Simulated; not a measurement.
Relaxations of different proposals for one formula. [CH2]+. Multiplicity 2 throughout.

The numbers are results of Hartree-Fock/cc-pVTZ, unrestricted, not measurements.

```
      start                                                                        first stationary point         final structure  point group  ΔE (kcal/mol)
-  --------  --------------------------------------------------------------------------------------------  ----------------------  -----------  -------------
A  bent 150                                                                                       minimum  same bonds, bent, 139°          C2v            0.0
B  bent 120                                                                                       minimum  same bonds, bent, 139°          C2v            0.0
C    linear  first-order saddle (D∞h; linear; against the end: sorted bond angles differing by up to 41°)  same bonds, bent, 139°          C2v            0.0
D   bent 90                                                                                       minimum  same bonds, bent, 139°          C2v            0.0
```

A symmetric start tends to keep its symmetry and may stop on a saddle point; such points were followed down their imaginary modes. ΔE is the electronic energy of the final structure above the lowest one found. Bonds are judged by distance (1.2 times the sum of covalent radii, 1.32 for bridging hydrogen, 1.5 where pieces are held stiffly; atoms across a flat four-ring of two O, N, S or halogen bridges, and doubly bridged s-block atoms, are not joined). A few starts can't show that the lowest structure is among them.
C: Runs at its linear first point give bends that are not degenerate, as for one component of a Π or Δ state.
